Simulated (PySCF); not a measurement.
Lowest triplet excitation (TDA) (eV) of eight silicon and germanium compounds: TDDFT-PBE beside TDDFT-B3LYP, computed with PySCF for isolated molecules in the bases named; differences from unrounded values. The eight are the first of their class met in an unordered collection, after screening for sound electronic states; none was chosen by its value. Each molecule has one DFT geometry for both levels.

```tsv
molecule	basis	TDDFT-B3LYP	TDDFT-PBE	difference
C₃H₈OSi, SMILES C=CO[SiH2]C	def2-SVPD	4.33	4.36	0.03
C3H8OSi, SMILES O[C@H]1C[C@H]1[SiH3]	def2-SVPD	6.42	5.91	-0.51
C2H4F2OSi, SMILES O1C(F)(F)[SiH2]C1	def2-SVPD	6.07	5.51	-0.55
C₃H₈OSi₂, SMILES O[Si@@H]1CC=C[SiH2]1	def2-SVPD	4.17	4.17	0.00
C3H4O2Si, SMILES O=C1CC(=O)[SiH2]1	def2-SVPD	2.06	1.72	-0.34
Si(Cl)(H)2(NHMe) (CH6ClNSi), SMILES N(C)[SiH2]Cl	def2-SVPD	5.80	5.36	-0.44
C₂H₃ClF₂Si, SMILES F/C=C\[Si@H](F)Cl	def2-SVPD	4.22	4.23	0.01
C2H9NSi2, SMILES [SiH3]N1C[SiH2]C1	def2-SVPD	4.87	4.21	-0.65
```

TDDFT-PBE lies below TDDFT-B3LYP in 5 and above it in 2 of the eight; the mean signed difference is -0.31 and the largest -0.65 eV.
